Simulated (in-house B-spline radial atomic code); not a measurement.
Orbital energies and mean radii along the 74-electron series, configuration [Xe] 4f14 5d6. The effective charge is n√(-2ε), a non-relativistic measure. Computed with a B-spline radial code for spherical atoms: Dirac-Hartree-Fock, average of the configuration, finite nuclei.

For ions that NIST doesn't list, the configuration is carried over from the isoelectronic series.

```tsv
ion	Z	energy of 4f7/2 (Eh)	mean radius of 4f7/2 (bohr)	energy of 4d5/2 (Eh)	mean radius of 4d5/2 (bohr)	energy of 5d3/2 (Eh)	mean radius of 5d3/2 (bohr)	energy of 5p1/2 (Eh)	mean radius of 5p1/2 (bohr)	effective charge of 4f7/2
Cf24+	98	-41.436	0.3136	-56.626	0.32605	-24.979	0.68224	-33.148	0.58712	36.414
Es25+	99	-43.936	0.30793	-59.445	0.32098	-26.595	0.6668	-35.165	0.57429	37.496
Fm26+	100	-46.499	0.30247	-62.328	0.31606	-28.255	0.65209	-37.244	0.56192	38.574
Md27+	101	-49.124	0.29721	-65.276	0.31129	-29.96	0.63804	-39.384	0.55	39.648
No28+	102	-51.811	0.29215	-68.287	0.30666	-31.708	0.62462	-41.587	0.53848	40.718
Lr29+	103	?	?	?	?	?	?	?	?	?
Rf30+	104	?	?	?	?	?	?	?	?	?
Db31+	105	-60.245	0.27801	-77.707	0.29352	-37.22	0.58766	-48.582	0.50616	43.907
Sg32+	106	-63.179	0.27362	-80.975	0.28938	-39.146	0.57632	-51.047	0.49606	44.964
Bh33+	107	-66.174	0.26937	-84.306	0.28535	-41.116	0.56542	-53.581	0.48626	46.017
Hs34+	108	-69.23	0.26526	-87.701	0.28144	-43.131	0.55494	-56.185	0.47674	47.068
Mt35+	109	-72.348	0.26128	-91.16	0.27762	-45.19	0.54484	-58.86	0.4675	48.116
Ds36+	110	?	?	?	?	?	?	?	?	?
Rg37+	111	-78.765	0.25369	-98.267	0.27028	-49.442	0.52572	-64.431	0.44975	50.204
Cn38+	112	-82.064	0.25007	-101.92	0.26675	-51.634	0.51666	-67.331	0.44123	51.245
Fl40+	114	-88.844	0.24314	-109.4	0.25996	-56.153	0.49945	-73.369	0.42481	53.32
Mc41+	115	-92.323	0.23982	-113.24	0.25669	-58.48	0.49126	-76.512	0.41689	54.354
Lv42+	116	-95.863	0.2366	-117.14	0.2535	-60.851	0.48334	-79.741	0.40916	55.386
Ts43+	117	-99.462	0.23347	-121.1	0.25038	-63.268	0.47566	-83.058	0.40159	56.416
Og44+	118	-103.12	0.23043	-125.13	0.24734	-65.729	0.46822	-86.466	0.39419	57.444
```

(1) Fill in the row of Lr29+.

(2) Fill in the row of Rf30+.

(3) Fill in the row of Ds36+.

(4) How does the screening of 4f7/2 change?

Answers

(1) energy of 4f7/2 (Eh): -54.561; mean radius of 4f7/2 (bohr): 0.28727; energy of 4d5/2 (Eh): -71.363; mean radius of 4d5/2 (bohr): 0.30215; energy of 5d3/2 (Eh): -33.501; mean radius of 5d3/2 (bohr): 0.61177; energy of 5p1/2 (Eh): -43.853; mean radius of 5p1/2 (bohr): 0.52735; effective charge of 4f7/2: 41.785.

(2) energy of 4f7/2 (Eh): -57.372; mean radius of 4f7/2 (bohr): 0.28256; energy of 4d5/2 (Eh): -74.503; mean radius of 4d5/2 (bohr): 0.29778; energy of 5d3/2 (Eh): -35.339; mean radius of 5d3/2 (bohr): 0.59946; energy of 5p1/2 (Eh): -46.185; mean radius of 5p1/2 (bohr): 0.51659; effective charge of 4f7/2: 42.847.

(3) energy of 4f7/2 (Eh): -75.526; mean radius of 4f7/2 (bohr): 0.25743; energy of 4d5/2 (Eh): -94.682; mean radius of 4d5/2 (bohr): 0.2739; energy of 5d3/2 (Eh): -47.294; mean radius of 5d3/2 (bohr): 0.53511; energy of 5p1/2 (Eh): -61.608; mean radius of 5p1/2 (bohr): 0.45851; effective charge of 4f7/2: 49.161.

(4) Z less the effective charge goes from 61.59 at Z = 98 to 60.56 at Z = 118.

Run times: 20 timed runs behind this took 0.76 to 3.7 s of wall time each (median 1.2 s), on one thread (processor not recorded).
